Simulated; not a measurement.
Final energies of Ga(Me)2(NH2) in kcal/mol relative to the state "singlet", each level at its own relaxed geometry (unnamed code in def2-TZVP; open shells unrestricted; singlets unrestricted at PBE, unrestricted at r2SCAN, unrestricted at B3LYP (VWN5), unrestricted at PBE0). Saddle points were followed down their imaginary modes. A star marks a level that ends at another structure (bonds, symmetry or shape) than PBE0; a mere turn of a methyl group, which leaves the r2SCAN singlet in C1, is not starred. Multiplicity 5 is not shown (unconverged, doubtful, dissociated or too high). These are local relaxations, not a global search.

The multiplicity alone is fixed; the levels may sit in different spatial states of the open shells.

The structure taken as zero, at PBE0/def2-TZVP:

```xyz
12

Ga     0.0996    -0.0277     0.0910
C     -1.3141    -1.3801    -0.1247
H     -1.1075    -2.2782     0.4598
H     -1.4131    -1.6693    -1.1741
H     -2.2811    -0.9802     0.1909
C      0.1473     1.7452    -0.7626
H      0.1552     1.6473    -1.8513
H      1.0292     2.3143    -0.4640
H     -0.7410     2.3244    -0.4986
N      1.4970    -0.4582     1.1831
H      2.2767     0.1491     1.3707
H      1.5846    -1.3327     1.6724
```
Charge 0, spin multiplicity 1.

```
state                                               ends at PBE0 as    PBE  r2SCAN  B3LYP (VWN5)  PBE0
-------  ----------------------------------------------------------  -----  ------  ------------  ----
triplet  bonds of the start, pyramidal, angles summing to 302° (C1)  69.3*    69.0          72.6  74.5
singlet                   bonds of the start, trigonal planar (C2v)    0.0     0.0           0.0   0.0
```

* triplet, PBE: same bonds, pyramidal, angles summing to 306° (Cs); against PBE0: C–Ga 2.12 against 2.01/2.27 Å; sorted bond angles differing by up to 17°; C–Ga–N–H torsions 51/129° against 49/50/91/170°, perhaps another electronic state.
